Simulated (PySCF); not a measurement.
PySCF input (M06-2X/def2-TZVPD):

```python
from pyscf import gto, scf, dft

mol = gto.M(
    atom='''
    Li   -0.00000000   -0.00000000   -3.55343741
    Cs    0.00000000    0.00000000    0.19382386
    ''',
    basis='def2-tzvpd',
    ecp='def2-tzvp',
    charge=0,
    spin=0,
    verbose=4,
)

mf = dft.RKS(mol, xc='m062x').density_fit(auxbasis='def2-universal-jkfit')
mf.grids.level = 4
mf.conv_tol = 1e-9
mf.max_cycle = 100
mf.max_memory = 1500
mf.kernel()
if not mf.converged:
    mf = mf.newton()
    mf.kernel(mf.make_rdm1())
mf.analyze()
```

Output:

```
ECP def2-tzvp not found for  Li
PySCF version 2.14.0

[INPUT] verbose = 4
[INPUT] num. atoms = 2
[INPUT] num. electrons = 12
[INPUT] charge = 0
[INPUT] spin (= nelec alpha-beta = 2S) = 0
[INPUT] symmetry False subgroup None
[INPUT] Mole.unit = angstrom
[INPUT] Symbol           X                Y                Z      unit          X                Y                Z       unit  Magmom
[INPUT]  1 Li     0.000000000000   0.000000000000  -3.553437410000 AA    0.000000000000   0.000000000000  -6.715023505684 Bohr   0.0
[INPUT]  2 Cs     0.000000000000   0.000000000000   0.193823860000 AA    0.000000000000   0.000000000000   0.366274011806 Bohr   0.0

nuclear repulsion = 3.8128605574492
number of shells = 21
number of NR pGTOs = 66
number of NR cGTOs = 49
basis = def2-tzvpd
ecp = def2-tzvp

******** <class 'pyscf.df.df_jk.DFRKS'> ********
method = DFRKS
initial guess = minao
damping factor = 0
level_shift factor = 0
DIIS = <class 'pyscf.scf.diis.CDIIS'>
diis_start_cycle = 1
diis_space = 8
diis_damp = 0
SCF conv_tol = 1e-09
SCF conv_tol_grad = None
SCF max_cycles = 100
direct_scf = False
XC library pyscf.dft.libxc version 7.1.2
    S. Lehtola, C. Steigemann, M. J. T. Oliveira, and M. A. L. Marques,  SoftwareX 7, 1–5 (2018)
XC functionals = m062x
    Y. Zhao and D. G. Truhlar,  Theor. Chem. Acc. 120, 215 (2008)
    Y. Zhao and D. G. Truhlar,  Theor. Chem. Acc. 120, 215 (2008)
radial grids:
    Treutler-Ahlrichs [JCP 102, 346 (1995); DOI:10.1063/1.469408] (M4) radial grids

becke partition: Becke, JCP 88, 2547 (1988); DOI:10.1063/1.454033
pruning grids: <function nwchem_prune>
grids dens level: 4
symmetrized grids: False
atomic radii adjust function: <function treutler_atomic_radii_adjust>
small_rho_cutoff = 0
Set gradient conv threshold to 3.16228e-05
Initial guess from minao.
tot grids = 61952
******** <class 'pyscf.df.df.DF'> ********
auxbasis = def2-universal-jkfit
init E= -24.2537785934933
  HOMO = -0.237244434998411  LUMO = -0.160898076961019  gap/eV = 2.07749
cycle= 1 E= -27.5503848812503  delta_E= -3.3  |g|= 0.248  |ddm|= 2.67
  HOMO = -0.118587053191965  LUMO = -0.0309797111324883  gap/eV = 2.38392
cycle= 2 E= -27.581120400842  delta_E= -0.0307  |g|= 0.0866  |ddm|= 2.04
  HOMO = -0.128059362917835  LUMO = -0.0331631734679849  gap/eV = 2.58226
cycle= 3 E= -27.5846694438814  delta_E= -0.00355  |g|= 0.00995  |ddm|= 0.318
  HOMO = -0.12889968297867  LUMO = -0.0337857369033876  gap/eV = 2.58818
cycle= 4 E= -27.5847368872481  delta_E= -6.74e-05  |g|= 0.00444  |ddm|= 0.0576
  HOMO = -0.129590936058111  LUMO = -0.033718023187574  gap/eV = 2.60883
cycle= 5 E= -27.5847589429365  delta_E= -2.21e-05  |g|= 0.00201  |ddm|= 0.0242
  HOMO = -0.129247485347988  LUMO = -0.0331313584817896  gap/eV = 2.61545
cycle= 6 E= -27.5847717992141  delta_E= -1.29e-05  |g|= 0.00119  |ddm|= 0.0267
  HOMO = -0.128597389228987  LUMO = -0.0320618627931766  gap/eV = 2.62687
cycle= 7 E= -27.5847801292445  delta_E= -8.33e-06  |g|= 0.000279  |ddm|= 0.0335
  HOMO = -0.128428463354486  LUMO = -0.0318062824874583  gap/eV = 2.62922
cycle= 8 E= -27.5847805876681  delta_E= -4.58e-07  |g|= 6.41e-05  |ddm|= 0.00792
  HOMO = -0.128426399074892  LUMO = -0.0318045809777754  gap/eV = 2.62921
cycle= 9 E= -27.5847806058383  delta_E= -1.82e-08  |g|= 2.57e-05  |ddm|= 0.000998
  HOMO = -0.128426463583807  LUMO = -0.0317982650592437  gap/eV = 2.62939
cycle= 10 E= -27.5847806096124  delta_E= -3.77e-09  |g|= 7.67e-06  |ddm|= 0.000472
  HOMO = -0.128431139158879  LUMO = -0.0318034810365941  gap/eV = 2.62937
cycle= 11 E= -27.5847806098306  delta_E= -2.18e-10  |g|= 8.32e-07  |ddm|= 0.000181
  HOMO = -0.128430939274607  LUMO = -0.031803465147747  gap/eV = 2.62937
Extra cycle  E= -27.5847806098318  delta_E= -1.12e-12  |g|= 3.18e-07  |ddm|= 5.95e-06
converged SCF energy = -27.5847806098318
**** SCF Summaries ****
Total Energy =                         -27.584780609831753
Nuclear Repulsion Energy =               3.812860557449200
One-electron Energy =                  -50.440924408109225
Two-electron Energy =                   19.043283240828274
Two-electron Coulomb Energy =           23.952292767671754
DFT Exchange-Correlation Energy =       -4.909009526843482
HOMO-LUMO gap [eV] =                     2.629367498603556
**** MO energy ****
MO #1   energy= -2.15324640311786  occ= 2
MO #2   energy= -1.13650920392932  occ= 2
MO #3   energy= -0.590233124629973 occ= 2
MO #4   energy= -0.590233124629969 occ= 2
MO #5   energy= -0.587841136321774 occ= 2
MO #6   energy= -0.128430939274607 occ= 2
MO #7   energy= -0.031803465147747 occ= 0
MO #8   energy= -0.00824149634057854 occ= 0
MO #9   energy= -0.00824149634057656 occ= 0
MO #10  energy= 0.00126732476223301 occ= 0
MO #11  energy= 0.00757169590255989 occ= 0
MO #12  energy= 0.00757169590256078 occ= 0
MO #13  energy= 0.0116879797946319 occ= 0
MO #14  energy= 0.0167362277064103 occ= 0
MO #15  energy= 0.0167364752361795 occ= 0
MO #16  energy= 0.033113200397783  occ= 0
MO #17  energy= 0.0421588663244582 occ= 0
MO #18  energy= 0.0425007393306426 occ= 0
MO #19  energy= 0.0425007393306457 occ= 0
MO #20  energy= 0.0593645088008166 occ= 0
MO #21  energy= 0.0642211300765115 occ= 0
MO #22  energy= 0.0642211300765123 occ= 0
MO #23  energy= 0.0658646745610741 occ= 0
MO #24  energy= 0.0658646745610757 occ= 0
MO #25  energy= 0.068557040388933  occ= 0
MO #26  energy= 0.0685573306341938 occ= 0
MO #27  energy= 0.0758900748041689 occ= 0
MO #28  energy= 0.105674497452496  occ= 0
MO #29  energy= 0.105674497452498  occ= 0
MO #30  energy= 0.161425893198699  occ= 0
MO #31  energy= 0.170701033746203  occ= 0
MO #32  energy= 0.371914036121199  occ= 0
MO #33  energy= 0.371917669637319  occ= 0
MO #34  energy= 0.378372321060723  occ= 0
MO #35  energy= 0.378372321060726  occ= 0
MO #36  energy= 0.394543575888989  occ= 0
MO #37  energy= 0.476786318223644  occ= 0
MO #38  energy= 0.483279679241901  occ= 0
MO #39  energy= 0.483279679241903  occ= 0
MO #40  energy= 0.531200840498359  occ= 0
MO #41  energy= 0.566082380552768  occ= 0
MO #42  energy= 0.566082380552771  occ= 0
MO #43  energy= 0.586661464953253  occ= 0
MO #44  energy= 1.53801517244141   occ= 0
MO #45  energy= 5.93256892885749   occ= 0
MO #46  energy= 5.93256892885751   occ= 0
MO #47  energy= 5.94057547471371   occ= 0
MO #48  energy= 13.9893875151283   occ= 0
MO #49  energy= 19.7366865900755   occ= 0
 ** Mulliken pop on meta-lowdin orthogonal AOs  **
 ** Mulliken pop  **
pop of  0 Li 1s           1.99805
pop of  0 Li 2s           1.16746
pop of  0 Li 3s           0.00072
pop of  0 Li 4s           0.00144
pop of  0 Li 5s           0.00028
pop of  0 Li 2px          0.00315
pop of  0 Li 2py          0.00303
pop of  0 Li 2pz          0.04748
pop of  0 Li 3px          0.00019
pop of  0 Li 3py          0.00016
pop of  0 Li 3pz          0.00461
pop of  0 Li 4px          0.00002
pop of  0 Li 4py          0.00001
pop of  0 Li 4pz          0.00223
pop of  0 Li 5px          0.00010
pop of  0 Li 5py          0.00011
pop of  0 Li 5pz          0.00334
pop of  1 Cs 5s           1.84937
pop of  1 Cs 6s           0.80316
pop of  1 Cs 7s           0.02517
pop of  1 Cs 8s           0.05520
pop of  1 Cs 9s           0.08357
pop of  1 Cs 5px          0.45026
pop of  1 Cs 5py          0.45026
pop of  1 Cs 5pz          0.45493
pop of  1 Cs 6px          0.66331
pop of  1 Cs 6py          0.66447
pop of  1 Cs 6pz          0.70138
pop of  1 Cs 7px          0.87959
pop of  1 Cs 7py          0.87840
pop of  1 Cs 7pz          0.76789
pop of  1 Cs 8px          0.00304
pop of  1 Cs 8py          0.00317
pop of  1 Cs 8pz          0.01791
pop of  1 Cs 5dxy         0.00045
pop of  1 Cs 5dyz         0.00001
pop of  1 Cs 5dz^2        0.00000
pop of  1 Cs 5dxz         0.00000
pop of  1 Cs 5dx2-y2      0.00001
pop of  1 Cs 6dxy         0.00185
pop of  1 Cs 6dyz         0.00014
pop of  1 Cs 6dz^2        0.00000
pop of  1 Cs 6dxz         0.00000
pop of  1 Cs 6dx2-y2      0.00028
pop of  1 Cs 7dxy         0.01350
pop of  1 Cs 7dyz         0.00020
pop of  1 Cs 7dz^2        0.00000
pop of  1 Cs 7dxz         0.00000
pop of  1 Cs 7dx2-y2      0.00010
 ** Mulliken atomic charges  **
charge of    0Li =     -0.23238
charge of    1Cs =      0.23238
Dipole moment(X, Y, Z, Debye): -0.00000, -0.00000,  4.67459
```
